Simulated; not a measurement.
closo-2,3-C2B3 (C2H5B3). Charge 0, multiplicity 1. Geometry r2SCAN-D4/def2-SVP, basis def2-TZVP.

```xyz
10

B    -0.786    0.391    0.917
B     0.781   -0.432   -0.908
B    -0.163   -1.027    0.311
C     0.677    0.445    0.383
C    -0.551    0.336   -0.622
H     1.440    1.154    0.711
H    -1.092    0.929   -1.362
H    -1.480    0.952    1.704
H     1.537   -0.602   -1.812
H    -0.364   -2.145    0.677
```

| run | HOMO (eV) | LUMO (eV) |
| --- | --- | --- |
| A | -7.12 | -0.46 |
| B | -8.37 | 0.67 |
| C | -9.34 | 1.72 |
| D | -6.10 | -1.41 |
| E | -6.24 | -1.18 |
| F | -5.92 | -1.27 |

Another isomer (singlet) lies 2.43 eV lower at PBE0-D4/def2-TZVP; other spin states weren't run for this one.

Problem. The runs used BLYP, CAM-B3LYP, PBE, PBE0, r2SCAN, ωB97X-V. Estimate which is which.

Solution. A PBE0 (25 % exact exchange); B CAM-B3LYP (range-separated); C ωB97X-V (range-separated); D PBE (0 % exact exchange); E r2SCAN (0 % exact exchange); F BLYP (0 % exact exchange). Exact exchange lowers occupied and raises empty levels; among semilocal functionals meta-GGAs tend to open the gap a little, and such runs are hard to tell apart. The gap grows from 4.65 eV (BLYP) to 11.06 eV (ωB97X-V).

Time and hardware: 6 timed runs behind this (inputs of 10 atoms) took 2.7 to 8.5 s of wall time each (median 3.2 s), on 2 threads of Arm Neoverse V1. Among them: PBE0-D4/def2-TZVP single point, 2.9 s; r2SCAN-D4/def2-TZVP single point, 4.5 s; wB97X-V/def2-TZVP single point, 8.5 s. This isn't a like-for-like benchmark. The hosts were shared, and the program was a development build.
